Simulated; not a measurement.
Cf+, configuration [Rn] 5f10 7p1 (not the ground configuration).

Method: scalar-relativistic Kohn-Sham, PBE, spin-polarised, spherical densities, finite nucleus; open shells are filled with parallel spins first (spin-orbit coupling, left out, can overturn this in heavy ions); Fermi nuclear charge, rms radius 5.84 fm (estimated from 0.836 A^(1/3) + 0.57 fm); computed with a radial shooting solver on a logarithmic mesh with Libxc functionals.

Energy parts (eV):
total: -895598.65
kinetic: 1082571.04
electron-nucleus: -2293431.88
Hartree: 329677.79
exchange-correlation: -14415.60

Orbitals (lengths in bohr, moments of r in powers of bohr; r(max) is where P^2 peaks; r(90%) holds 90 % of the orbital's charge):
| orbital | occ. | eigenvalue (eV) | r(90%) | r(max) | <1/r> | <r^4> |
|---|---|---|---|---|---|---|
| 1s up | 1 | -135494.2 | 0.0231 | 0.007212 | 138.0 | 1.389e-07 |
| 1s down | 1 | -135494.2 | 0.0231 | 0.007212 | 138.0 | 1.389e-07 |
| 2s up | 1 | -25975.58 | 0.0815 | 0.04370 | 32.58 | 0.00001841 |
| 2s down | 1 | -25975.56 | 0.0815 | 0.04370 | 32.58 | 0.00001840 |
| 2p up | 3 | -21075.86 | 0.0809 | 0.03806 | 26.21 | 0.00001794 |
| 2p down | 3 | -21075.85 | 0.0809 | 0.03806 | 26.21 | 0.00001794 |
| 3s up | 1 | -6695.286 | 0.198 | 0.1242 | 11.93 | 0.0006471 |
| 3s down | 1 | -6694.778 | 0.198 | 0.1242 | 11.94 | 0.0006470 |
| 3p up | 3 | -5354.669 | 0.210 | 0.1286 | 10.16 | 0.0008122 |
| 3p down | 3 | -5354.129 | 0.210 | 0.1286 | 10.17 | 0.0008121 |
| 3d up | 5 | -4300.649 | 0.198 | 0.1055 | 9.355 | 0.0006331 |
| 3d down | 5 | -4300.224 | 0.198 | 0.1055 | 9.355 | 0.0006329 |
| 4s up | 1 | -1772.583 | 0.413 | 0.2757 | 5.229 | 0.01265 |
| 4s down | 1 | -1772.260 | 0.413 | 0.2758 | 5.228 | 0.01265 |
| 4p up | 3 | -1335.646 | 0.453 | 0.2978 | 4.521 | 0.01816 |
| 4p down | 3 | -1335.380 | 0.453 | 0.2978 | 4.520 | 0.01816 |
| 4d up | 5 | -934.3591 | 0.479 | 0.3003 | 4.080 | 0.02241 |
| 4d down | 5 | -934.0608 | 0.479 | 0.3003 | 4.080 | 0.02239 |
| 4f up | 7 | -523.4539 | 0.485 | 0.2577 | 3.742 | 0.02338 |
| 4f down | 7 | -522.9713 | 0.485 | 0.2577 | 3.742 | 0.02333 |
| 5s up | 1 | -410.1191 | 0.831 | 0.5638 | 2.405 | 0.2111 |
| 5s down | 1 | -408.5719 | 0.830 | 0.5634 | 2.410 | 0.2099 |
| 5p up | 3 | -271.2526 | 0.948 | 0.6300 | 2.052 | 0.3557 |
| 5p down | 3 | -269.2613 | 0.946 | 0.6292 | 2.056 | 0.3536 |
| 5d up | 5 | -135.6710 | 1.12 | 0.7043 | 1.719 | 0.6958 |
| 5d down | 5 | -133.3231 | 1.12 | 0.7030 | 1.723 | 0.6937 |
| 6s up | 1 | -65.3361 | 1.85 | 1.186 | 1.020 | 5.151 |
| 6s down | 1 | -63.1890 | 1.86 | 1.189 | 1.012 | 5.294 |
| 6p up | 3 | -33.1187 | 2.38 | 1.441 | 0.7866 | 14.03 |
| 6p down | 3 | -31.5543 | 2.41 | 1.450 | 0.7766 | 14.73 |
| 5f up | 7 | -13.3006 | 1.90 | 0.8714 | 1.144 | 6.858 |
| 5f down | 3 | -11.0283 | 1.97 | 0.8708 | 1.129 | 8.145 |
| 7p up | 1 | -6.2929 | 6.96 | 4.348 | 0.2525 | 1005 |

The highest occupied level is 7p up at -6.293 eV. The spin density at the nucleus is -13.64 e/bohr^3 (1s -0.16, 2s -2.15, 3s -16.48, 4s 15.79, 5s -57.33, 6s 46.69). The electron density at the nucleus is 1.149e+07 e/bohr^3 (large components only).

Timing: the run behind this took 0.28 s of wall time on one thread (processor not recorded).
